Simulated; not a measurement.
`C[NH][InH][OH]` + `N#COCO` → `C[NH][InH2]` + `N#COC(O)O`  (formal exchange of groups at the In–O bond)

Isolated molecules relaxed with PBE0-D4/def2-TZVP; ΔE leaves out vibrations. CBS: MP2 limit from def2 TZ/QZ plus the TZ coupled-cluster correction, frozen cores. Functionals use def2-TZVPP. def2 core potentials past Kr. For In outer-core shells are correlated without core-valence functions, which leaves a few kJ/mol of doubt a bond. Each species was taken in one conformer, which may not be the lowest.

| level | ΔE (kJ/mol) |
| --- | --- |
| ωB97X-V | 46.7 |
| PBE | 44.6 |
| HF/def2-TZVPP | 49.0 |
| SCS-MP2/def2-TZVPP | 60.5 |
| MP2/def2-QZVPP | 65.7 |
| SCS-MP2/def2-QZVPP | 67.2 |
| HF/CBS(def2) | 51.3 |
| MP2/CBS(def2) | 69.7 |

(1) What does CCSD(T)/CBS give? (Best estimate.)

Largest T1 diagnostic among the species: 0.016.

## Answers

(1) Computed: +62.0 kJ/mol. The listed levels differ from it by -15.3, -17.4, -13.0, -1.5, 3.7, 5.2, -10.7, 7.7 kJ/mol.

CCSD(T)/CBS has its own doubt, a few kJ/mol and more with outer-core shells, so smaller differences from it don't rank the levels.

Wall-clock times of runs on species here (8 to 10 atoms): PBE0-D4/def2-TZVPP single point (4 runs), 1.6 to 4.3 s each; CCSD(T)/def2-TZVPP single point (4 runs), 99 s to 4.9 min each. They ran on 2 to 4 threads of Arm Neoverse N1 or Arm Neoverse V1 (where recorded). Some hosts were shared with other jobs. The program was a development build.
